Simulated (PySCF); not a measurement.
This sextet lies 1.03 eV below the relaxed quartet at the level B3LYP-D3(BJ)/def2-TZVP // PBE-D3(BJ)/def2-SVP (PySCF).

B3LYP has the VWN-RPA correlation part, as in Gaussian. 

Cartesian coordinates (Å):
```xyz
13

Mn     0.0000     0.0000     0.0000
C      1.5666     0.1371    -1.9448
N      1.9343    -0.3737    -0.7714
N      0.3094     0.5704    -2.0137
H      2.2658     0.1985    -2.8127
H      2.8963    -0.7101    -0.7032
H      0.0128     0.9652    -2.9079
C     -1.5665    -0.1373     1.9448
N     -1.4549    -1.1190     1.0523
N     -0.7889     0.9226     1.7328
H     -2.2658    -0.1985     2.8127
H     -2.0455    -1.9389     1.2017
H     -0.8637     1.6842     2.4093
```
Charge 0, spin multiplicity 6.

### Question
What is the computed highest occupied spin orbital, charge on the central atom (Mulliken), total energy, charge on the central atom (meta-Löwdin), dipole moment and spin population on the central atom (Mulliken) (B3LYP-D3(BJ)/def2-TZVP // PBE-D3(BJ)/def2-SVP run with PySCF)?

### Answer

```
Property                                                Value
----------------------------------------------  -------------
highest occupied spin orbital                        -5.80 eV
charge on the central atom (Mulliken)                  0.75 e
total energy                                    -1450.0855 Ha
charge on the central atom (meta-Löwdin)               1.18 e
dipole moment                                       0.000 e·Å
spin population on the central atom (Mulliken)           4.86
```
